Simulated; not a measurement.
Values are calculated unless marked as measured or tabulated.
Spin polarisation of the 6d4 shell in Bh3+. Start: [Rn] 5f14 6d(up 2, down 2); electrons of 6d are moved from spin down to spin up, other shells keep equal spins. Level of theory: non-relativistic Kohn-Sham, BLYP, spin-polarised, spherical densities, point nucleus (a radial shooting solver on a logarithmic mesh with Libxc functionals).

[
 {"moment (Bohr magnetons)": "0", "E - E(0) (eV)": "0.000", "e(6d up) (eV)": "-32.176", "e(6d down) (eV)": "-32.176", "6p down minus up (eV)": "0.000", "5f down minus up (eV)": "0.000"},
 {"moment (Bohr magnetons)": "1", "E - E(0) (eV)": "-0.153", "e(6d up) (eV)": "-32.465", "e(6d down) (eV)": "-31.855", "6p down minus up (eV)": "0.541", "5f down minus up (eV)": "0.109"},
 {"moment (Bohr magnetons)": "2", "E - E(0) (eV)": "-0.607", "e(6d up) (eV)": "-32.714", "e(6d down) (eV)": "-31.512", "6p down minus up (eV)": "1.076", "5f down minus up (eV)": "0.218"},
 {"moment (Bohr magnetons)": "3", "E - E(0) (eV)": "-1.349", "e(6d up) (eV)": "-32.922", "e(6d down) (eV)": "-31.162", "6p down minus up (eV)": "1.598", "5f down minus up (eV)": "0.326"},
 {"moment (Bohr magnetons)": "4", "E - E(0) (eV)": "-2.359", "e(6d up) (eV)": "-33.090", "e(6d down) (eV)": "-30.816", "6p down minus up (eV)": "2.102", "5f down minus up (eV)": "0.435"}
]

At moment 4 the spin-polarisation energy is -2.359 eV and the 6d exchange splitting 2.274 eV, that is 0.568 eV per Bohr magneton; E = -I m^2/4 would give I = 0.590 eV.

Timing: 5 timed runs behind this needed 0.36 to 0.38 s of wall time each (median 0.37 s), on one thread (processor not recorded).
